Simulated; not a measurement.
Species: Th80+. Configuration: [Ne] (the NIST ground configuration).

Calculated with a radial shooting solver on a logarithmic mesh with Libxc functionals: Dirac Kohn-Sham, PBE, spin-unpolarised, spherical densities, finite nucleus; Fermi nuclear charge, rms radius 5.7848 fm.

Energy parts (hartree):
total: -17262.4604
kinetic: 22037.2853
electron-nucleus: -40171.8450
Hartree: 1052.5573
exchange-correlation: -180.4581

Orbitals (lengths in bohr, moments of r in powers of bohr; <r^-3> diverges for s and p1/2; r(max) is where P^2 peaks):
\begin{tabular}{lrrrr}
orbital & occ. & eigenvalue (hartree) & r(max) & <r^-3> \\ \hline
1s1/2 & 2 & -4333.285 & 0.008448 & - \\
2s1/2 & 2 & -1030.997 & 0.04982 & - \\
2p1/2 & 2 & -1009.277 & 0.03566 & - \\
2p3/2 & 4 & -878.7815 & 0.04416 & 33890 \\
\end{tabular}

The highest occupied level is 2p3/2 at -23913 eV. For comparison, the ionisation energy in NIST's Atomic Spectra Database is 24060 eV (theoretical). In exact Kohn-Sham theory the highest level is minus the ionisation energy, but local and semilocal functionals leave it too shallow, through self-interaction and a potential that decays too fast; potentials with the right tail come closer. The electron density at the nucleus is 4.996e+06 e/bohr^3. The density falls to 0.001 e/bohr^3 at r = 0.26 bohr. Summed over all electrons, <r^2> = 0.02941 bohr^2, which gives a Langevin (diamagnetic) susceptibility term of -0.0233 x 10^-6 cm^3/mol.

Run time: the run behind this took 0.04 s of wall time on one thread (processor not recorded).
